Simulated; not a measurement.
C13H30Si13. The state is a triplet with charge 0. Geometry r2SCAN-D4/def2-SVP, that of the neutral singlet; atoms count from 1.

```xyz
56

Si    0.066   -0.112    2.978
Si    3.388   -0.245    1.480
Si    1.803   -3.545    2.724
Si   -1.181   -2.702    0.433
Si    2.143   -2.831   -1.061
C     1.307    2.377    1.054
C    -1.534    2.659    1.979
C    -2.208    0.719    0.351
C    -0.697    2.615   -0.459
C     0.492    0.289   -0.535
C    -0.464   -1.302   -2.561
C    -1.498    0.951   -2.094
C    -3.228   -0.859   -1.478
Si    2.105   -1.250    3.165
Si    0.195    2.167    2.591
Si    3.145    2.064    1.431
Si   -0.720   -0.425    0.786
Si    2.231   -0.549   -0.536
Si    0.845   -3.865    0.595
Si   -1.912   -2.208   -1.709
Si    0.961   -2.472   -3.028
C     0.651    1.857   -0.272
C    -1.821    2.214    0.530
C    -2.635    0.523   -1.131
C    -1.195    2.428   -1.885
C    -0.183    0.125   -1.974
H    -0.984   -0.544    3.958
H     4.783   -0.780    1.369
H     0.901   -4.136    3.767
H     3.121   -4.257    2.802
H    -2.243   -3.158    1.389
H     3.525   -3.391   -1.196
H     1.305    3.483    0.938
H    -2.321    2.284    2.658
H    -1.592    3.762    2.025
H    -3.074    0.495    1.002
H    -0.480    3.688   -0.296
H    -0.900   -1.098   -3.563
H    -1.867    0.806   -3.127
H    -3.977   -1.154   -0.722
H    -3.777   -0.775   -2.434
H     2.724   -1.060    4.518
H     0.664    3.081    3.681
H     3.487    2.823    2.677
H     3.995    2.602    0.316
H     3.026    0.134   -1.620
H     0.667   -5.330    0.323
H    -2.412   -3.306   -2.596
H     0.361   -3.668   -3.704
H     1.876   -1.799   -4.009
H     1.302    2.216   -1.098
H    -2.714    2.786    0.203
H    -3.450    1.258   -1.298
H    -2.101    3.035   -2.058
H    -0.431    2.768   -2.606
H     0.529    0.610   -2.675
```

Single mean-field runs in def2-SVP are fitted with def2-universal-jkfit. At PBE0-D4/def2-SVP a singlet of charge 0 lies 4.35 eV below the triplet at the same geometry.

(1) Estimate the Mulliken populations of the heavy atoms from the PBE0/def2-SVP orbitals of the program.

(2) Where does the spin sit?

(3) And the Mayer bond orders between heavy atoms (over 0.3)?

Results:

(1) 
| atom | charge (e) | spin (α − β) |
| --- | --- | --- |
| Si1 | 0.09 | 0.30 |
| Si2 | -0.03 | -0.01 |
| Si3 | 0.15 | 0.01 |
| Si4 | 0.09 | 0.30 |
| Si5 | -0.03 | 0.00 |
| C6 | -0.43 | 0.00 |
| C7 | -0.15 | 0.00 |
| C8 | -0.14 | 0.02 |
| C9 | -0.12 | 0.00 |
| C10 | -0.38 | -0.03 |
| C11 | -0.43 | 0.00 |
| C12 | -0.12 | 0.00 |
| C13 | -0.15 | 0.00 |
| Si14 | -0.07 | 0.09 |
| Si15 | 0.29 | 0.09 |
| Si16 | 0.30 | 0.00 |
| Si17 | 0.05 | 0.59 |
| Si18 | 0.09 | 0.14 |
| Si19 | -0.07 | 0.09 |
| Si20 | 0.29 | 0.09 |
| Si21 | 0.30 | 0.00 |
| C22 | 0.02 | 0.01 |
| C23 | -0.09 | 0.01 |
| C24 | -0.09 | 0.01 |
| C25 | 0.16 | 0.00 |
| C26 | 0.02 | 0.01 |
Mulliken values depend strongly on the basis.

(2) Summed by element: Si 1.67, C 0.00, H 0.33, of 2 unpaired in all. Largest on single atoms: Si17 0.59, Si1 0.30, Si4 0.30.

(3) Si1–Si14 0.97 (2.34 Å); Si1–Si15 0.88 (2.32 Å); Si1–Si17 0.81 (2.35 Å); Si2–Si14 0.93 (2.34 Å); Si2–Si16 0.95 (2.32 Å); Si2–Si18 0.94 (2.34 Å); Si3–Si14 0.90 (2.36 Å); Si3–Si19 0.90 (2.36 Å); Si4–Si17 0.81 (2.35 Å); Si4–Si19 0.97 (2.34 Å); Si4–Si20 0.88 (2.32 Å); Si5–Si18 0.94 (2.34 Å); Si5–Si19 0.93 (2.34 Å); Si5–Si21 0.95 (2.32 Å); C6–Si15 0.94 (1.91 Å); C6–Si16 0.92 (1.90 Å); C6–C22 0.99 (1.57 Å); C7–Si15 0.95 (1.90 Å); C7–C23 1.04 (1.54 Å); C8–Si17 0.88 (1.93 Å); C8–C23 1.00 (1.55 Å); C8–C24 1.00 (1.55 Å); C9–C22 1.01 (1.56 Å); C9–C23 1.01 (1.55 Å); C9–C25 1.06 (1.52 Å); C10–Si17 0.84 (1.93 Å); C10–Si18 0.83 (1.93 Å); C10–C22 0.95 (1.60 Å); C10–C26 0.95 (1.60 Å); C11–Si20 0.94 (1.91 Å); C11–Si21 0.92 (1.90 Å); C11–C26 0.99 (1.57 Å); C12–C24 1.01 (1.55 Å); C12–C25 1.06 (1.52 Å); C12–C26 1.01 (1.56 Å); C13–Si20 0.95 (1.90 Å); C13–C24 1.04 (1.54 Å).
